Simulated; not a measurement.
Mo V, 38 electrons, occupied as [Kr] 4d2.

Calculated with a radial shooting solver on a logarithmic mesh with Libxc functionals: Dirac Kohn-Sham, BP86, spin-unpolarised, spherical densities, finite nucleus; open shells fill j = l - 1/2 first; Fermi nuclear charge, rms radius 4.4091 fm.

Energy parts (Ry):
part                        energy
total                  -8093.53370
kinetic                 8392.70306
electron-nucleus      -19418.54346
Hartree                 3178.53519
exchange-correlation    -246.22848

Orbitals (lengths in bohr, moments of r in powers of bohr; <r^-3> diverges for s and p1/2):
| orbital | occ. | eigenvalue (Ry) | <r^-3> | small-component weight |
|---|---|---|---|---|
| 1s1/2 | 2 | -1460.098 | - | 2.35e-02 |
| 2s1/2 | 2 | -209.2864 | - | 4.81e-03 |
| 2p1/2 | 2 | -192.8242 | - | 4.82e-03 |
| 2p3/2 | 4 | -184.9889 | 2397 | 4.66e-03 |
| 3s1/2 | 2 | -38.59272 | - | 1.28e-03 |
| 3p1/2 | 2 | -32.33031 | - | 1.23e-03 |
| 3p3/2 | 4 | -31.03914 | 400.3 | 1.19e-03 |
| 3d3/2 | 4 | -19.97229 | 58.43 | 1.07e-03 |
| 3d5/2 | 6 | -19.72765 | 55.71 | 1.06e-03 |
| 4s1/2 | 2 | -8.17858 | - | 3.00e-04 |
| 4p1/2 | 2 | -6.35611 | - | 2.58e-04 |
| 4p3/2 | 4 | -6.15953 | 61.21 | 2.49e-04 |
| 4d3/2 | 2 | -3.41720 | 5.851 | 1.60e-04 |
| 4d5/2 | 0 | -3.39322 | 5.575 | 1.59e-04 |

The highest occupied level is 4d3/2 at -46.493 eV. The electron density at the nucleus is 9.091e+04 e/bohr^3. The density falls to 0.001 e/bohr^3 at r = 3.02 bohr.

Cost: the run behind this took 0.15 s (wall time) on one thread (processor not recorded).
